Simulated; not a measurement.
Results of a calculation; reference values are marked as such.
All-electron atom: Es50+ in [Kr] 4d10 4f3. Level of theory: scalar-relativistic Kohn-Sham, r2SCAN, spin-polarised, spherical densities, finite nucleus; open shells are filled with parallel spins first (spin-orbit coupling, left out, can overturn this in heavy ions); meta-GGA in the generalised Kohn-Sham scheme; Fermi nuclear charge, rms radius 5.85 fm (estimated from 0.836 A^(1/3) + 0.57 fm) (a radial shooting solver on a logarithmic mesh with Libxc functionals).

Unscreened Slater integrals over Kohn-Sham orbitals (cm^-1). They are taken over the spin-up orbitals.

| integral | value |
|---|---|
| F0(4f,4f) | 737440 |
| F2(4f,4f) | 397050 |
| F4(4f,4f) | 260850 |
| F6(4f,4f) | 191450 |
| F0(4f,4d) | 697930 |
| F2(4f,4d) | 347260 |
| F4(4f,4d) | 225370 |
| G1(4f,4d) | 347260 |
| G3(4f,4d) | 242750 |
| G5(4f,4d) | 179350 |
| F0(4f,4p) | 699440 |
| F2(4f,4p) | 352500 |
| G2(4f,4p) | 274740 |
| G4(4f,4p) | 203250 |
| F0(4f,4s) | 725870 |
| G3(4f,4s) | 258820 |
| F0(4d,4d) | 676580 |
| F2(4d,4d) | 344350 |
| F4(4d,4d) | 234530 |
| F0(4d,4p) | 677100 |
| F2(4d,4p) | 346170 |
| G1(4d,4p) | 431290 |
| G3(4d,4p) | 276090 |
| F0(4d,4s) | 698600 |
| G2(4d,4s) | 347570 |
| F0(4p,4p) | 679570 |
| F2(4p,4p) | 352910 |
| F0(4p,4s) | 700710 |
| G1(4p,4s) | 465640 |
| F0(4s,4s) | 725140 |

Derived for the open shells (J is the average intra-shell exchange parameter used in DFT+U). 4f: F4/F2 = 0.657, F6/F2 = 0.482, J = (286 F2 + 195 F4 + 250 F6)/6435 = 32990 cm^-1.

Timing: the run behind this took 0.26 s (wall time) on one thread (processor not recorded).
